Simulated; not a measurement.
Cost and result up the ladder for SiMe(NMe2)3 (C₇H₂₁N₃Si) (32 atoms). Total charge 0; singlet. Geometry: r2SCAN-D4/def2-SVP.

Cartesian coordinates in Å:
```
Si -0.007 0.218 0.467
C -0.031 1.010 2.172
H -0.850 0.606 2.789
H -0.173 2.101 2.105
H 0.912 0.829 2.713
N -0.129 -1.513 0.627
C -0.879 -2.347 -0.283
C 0.702 -2.255 1.546
H -0.223 -2.974 -0.926
H -1.501 -1.725 -0.943
H -1.551 -3.041 0.262
H 1.232 -1.575 2.231
H 0.103 -2.953 2.166
H 1.472 -2.865 1.026
N 1.485 0.620 -0.339
C 2.195 -0.296 -1.200
C 1.986 1.974 -0.390
H 2.137 -0.007 -2.273
H 1.779 -1.310 -1.102
H 3.272 -0.345 -0.940
H 1.429 2.624 0.302
H 3.057 2.022 -0.104
H 1.902 2.422 -1.404
N -1.352 0.808 -0.469
C -2.696 0.837 0.059
C -1.277 1.088 -1.884
H -3.177 1.824 -0.101
H -2.695 0.641 1.143
H -3.356 0.076 -0.412
H -0.229 1.069 -2.220
H -1.843 0.351 -2.496
H -1.693 2.088 -2.123
```

The program on 4 threads of Arm Neoverse V2 on a shared host. Times are rough, and most runs start from the orbitals of an earlier one. PBE0-D4/def2-TZVP serves as the yardstick here, not as an exact answer. Differences are given only for rows in sets of like size (and for xTB, whose basis is part of the method), since another set adds its own error. Binding counts from free atoms at the same level (Si triplet, C triplet, H doublet, N quartet; other spins of the atoms weren't run), without zero-point energy or a counterpoise term.

Correlated methods freeze 15 core orbitals. The rows differ in basis, and correlated rows in double-zeta sets carry the largest basis error.

Correlated methods converge slowly with the basis, most of all in double-zeta sets.

```
                         level  functions  wall time
               PBE-D4/def2-SVP        263      5.5 s
                  MP2/def2-SVP        263       10 s
              PBE0-D4/def2-SVP        263       11 s
             BLYP-D4/def2-TZVP        473       12 s
           revPBE-D4/def2-TZVP        473       12 s
PBE-D4/def2-TZVP (with forces)        473       15 s
           r2SCAN-D4/def2-TZVP        473       22 s
             PBE0-D4/def2-TZVP        473       26 s
```

Estimate what each level gives for the binding energy per atom (eV).


| level | binding energy per atom (eV) | difference from PBE0-D4/def2-TZVP (eV) |
| --- | --- | --- |
| PBE-D4/def2-SVP | 4.08 | – |
| MP2/def2-SVP | 3.81 | – |
| PBE0-D4/def2-SVP | 4.03 | – |
| BLYP-D4/def2-TZVP | 3.98 | -0.02 |
| revPBE-D4/def2-TZVP | 3.97 | -0.03 |
| PBE-D4/def2-TZVP (with forces) | 4.06 | 0.06 |
| r2SCAN-D4/def2-TZVP | 3.98 | -0.02 |
| PBE0-D4/def2-TZVP | 4.00 | 0.00 |
